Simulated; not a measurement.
```yaml
crystal:
  periodic: [false, false, false]
  atoms:
    - {symbol: C, position_ang: [-0.058072, -0.134897, 2.293012]}
    - {symbol: C, position_ang: [2.069351, -0.014766, -0.811064]}
    - {symbol: C, position_ang: [-0.814210, 1.698637, -0.695743]}
    - {symbol: C, position_ang: [-1.155554, -1.634753, -0.809635]}
    - {symbol: Sn, position_ang: [-0.155694, 0.014158, 0.050456]}
    - {symbol: H, position_ang: [-0.966010, -0.044642, 2.692254]}
    - {symbol: H, position_ang: [0.420974, 0.892750, 2.545418]}
    - {symbol: H, position_ang: [0.652791, -1.072569, 2.748615]}
    - {symbol: H, position_ang: [2.085850, -0.210340, -1.860822]}
    - {symbol: H, position_ang: [2.719502, -0.993566, -0.244341]}
    - {symbol: H, position_ang: [2.534186, 0.997370, -0.424715]}
    - {symbol: H, position_ang: [-1.020002, 1.984813, -1.650655]}
    - {symbol: H, position_ang: [-0.511676, 2.672334, -0.305638]}
    - {symbol: H, position_ang: [-2.138438, 1.600126, -0.363150]}
    - {symbol: H, position_ang: [-2.043076, -1.729429, -0.409205]}
    - {symbol: H, position_ang: [-0.431131, -2.754987, -0.408755]}
    - {symbol: H, position_ang: [-1.161574, -1.617892, -1.831729]}
basis:
  gaussian: {orbitals: def2-SVPD}
hamiltonian: {xc: {name: rPW86-PBE}, dispersion: rvv10}
scf: {omitted_lower_state_checks: [starts]}
relax: {f_tol: 0.001, max_steps: 3}
```

```sh
$ dft run in.yaml --threads 4 --pin off --events-out ev --progress --plain --max-ram 4787MiB
```

**Question.** Predict how the program answers.

**Answer.** The SCF steps converged, but the relaxation ran out of steps. The relaxation is allowed too few steps for its threshold.
```
Functional definition: rPW86-PBE+rVV10
1797 factors; their error is unknown
mean field evaluation 1: about -10149.5275 eV, gradient 1.1e2 eV
mean field evaluation 2: about -10099.2458 eV, gradient 1.5e2 eV
mean field evaluation 4: about -10177.6593 eV, gradient 1.9e1 eV
mean field evaluation 8: about -10178.6515 eV, gradient 2.0e-1 eV
mean field evaluation 16: about -10178.5842 eV, gradient 3.7e-4 eV
mean field -10178.58423902 eV, -374.0560714918 hartree, gradient 5.1e-5 eV, S^2 0.000000; 0 other end points of the search recorded, 0 dependent functions left out
reference -10178.58440206 eV, -374.0560774833 hartree; 29, 29 occupied and 179, 179 virtual orbitals, 1797 factors
relax step   1: F+E_penalty+E_count = -10178.58423902 eV  Δ(F+E_penalty+E_count) = +0.000e0 eV  max|allowed force component| = 6.798e0 eV/Å  Δτ_max = 0.0000 Å  (30 SCF iters, accepted)
1797 factors; their error is unknown
mean field -10182.36173756 eV, -374.1948920026 hartree, gradient 2.0e-5 eV, S^2 0.000000; 0 other end points of the search recorded, 0 dependent functions left out
reference -10182.36189770 eV, -374.1948978876 hartree; 29, 29 occupied and 179, 179 virtual orbitals, 1797 factors
relax step   2: F+E_penalty+E_count = -10182.36173756 eV  Δ(F+E_penalty+E_count) = -3.777e0 eV  max|allowed force component| = 2.687e0 eV/Å  Δτ_max = 0.1953 Å  (34 SCF iters, accepted)
1797 factors; their error is unknown
mean field evaluation 32: about -10182.8804 eV, gradient 2.1e-3 eV
mean field -10182.88036437 eV, -374.2139511864 hartree, gradient 1.3e-5 eV, S^2 0.000000; 0 other end points of the search recorded, 0 dependent functions left out
reference -10182.88052442 eV, -374.2139570682 hartree; 29, 29 occupied and 179, 179 virtual orbitals, 1797 factors
relax step   3: F+E_penalty+E_count = -10182.88036437 eV  Δ(F+E_penalty+E_count) = -5.186e-1 eV  max|allowed force component| = 4.715e-2 eV/Å  Δτ_max = 0.1187 Å  (30 SCF iters, accepted)
Error: geometry relaxation did not converge after 3 steps: max|allowed force component| = 4.72e-2 eV/Å (threshold 1.0e-3). Raise `relax.max_steps` over both its present limit and 3, loosen `relax.f_tol`, or start from a geometry closer to equilibrium. Where this run's directory can be resumed (`checkpoint.write`), a resume goes on for up to `relax.max_steps` more
```

Time and hardware: the run behind this (17 atoms in its input) lasted 36 s of wall time on 4 threads of Arm Neoverse V1. The host was shared, so the time is rough. The program was a development build.
